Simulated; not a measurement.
Isolated molecules relaxed with PBE0-D4/def2-TZVP; ΔE leaves out vibrations. CCSD(T)/CBS adds triple-zeta CCSD(T) − MP2 to the extrapolated MP2 energy (def2 sets, frozen cores). This one scheme is used for every species. DFT in def2-TZVPP. B3LYP here is the variant with VWN-RPA as its local correlation; programs differ in this. Elements past krypton have def2 core potentials. For Sn outer-core shells are correlated without core-valence functions, which leaves a few kJ/mol of doubt a bond. Each species was taken in one conformer, which may not be the lowest.

`N[SiH2][SnH3]` + CH₃OH → `CO[SiH2][SnH3]` + NH₃  (ligand exchange at the Si–N bond)

| level | ΔE (kJ/mol) | difference from CCSD(T)/CBS |
| --- | --- | --- |
| PBE-D4 | -41.6 | 3.0 |
| r2SCAN-D4 | -45.2 | -0.6 |
| B3LYP-D4 | -46.4 | -1.8 |
| ωB97X-V | -43.3 | 1.3 |
| ωB97M-V | -43.3 | 1.3 |
| PBE | -39.1 | 5.5 |
| r2SCAN | -44.4 | 0.2 |
| B3LYP | -42.5 | 2.1 |
| HF/def2-TZVPP | -43.9 | 0.7 |
| SCS-MP2/def2-TZVPP | -45.5 | -0.9 |
| HF/def2-QZVPP | -44.5 | 0.1 |
| MP2/def2-QZVPP | -45.2 | -0.6 |
| SCS-MP2/def2-QZVPP | -45.3 | -0.7 |
| HF/CBS(def2) | -44.6 | 0.0 |
| MP2/CBS(def2) | -44.8 | -0.2 |
| CCSD/CBS(def2) | -43.8 | 0.8 |
| CCSD(T)/CBS | -44.6 | 0 |

Largest T1 diagnostic among the species: 0.013.

The D4 term adds −3.9 kJ/mol with B3LYP and −2.4 kJ/mol with PBE0; it sums over pairs of atoms, weighted by their polarisabilities, and B3LYP, whose exchange is more repulsive, gets the larger term.

CCSD(T)/CBS has its own doubt, a few kJ/mol and more with outer-core shells, so smaller differences from it don't rank the levels.

Wall times of runs on species here (4 to 12 atoms): PBE-D4/def2-TZVPP single point (4 runs), 1.1 to 4 s each on 2 to 4 threads; B97M-V/def2-TZVPP single point (3 runs), 1.2 to 15 s each on 2 threads; MP2/def2-QZVPP single point (2 runs), 19 to 30 s each on 2 to 4 threads; CCSD(T)/def2-TZVPP single point (4 runs), 1.6 s to 3.4 min each on 2 to 4 threads. They ran on various AMD EPYC and Arm Neoverse processors (where recorded). Some hosts were shared, so the times are rough. The program was a development build.
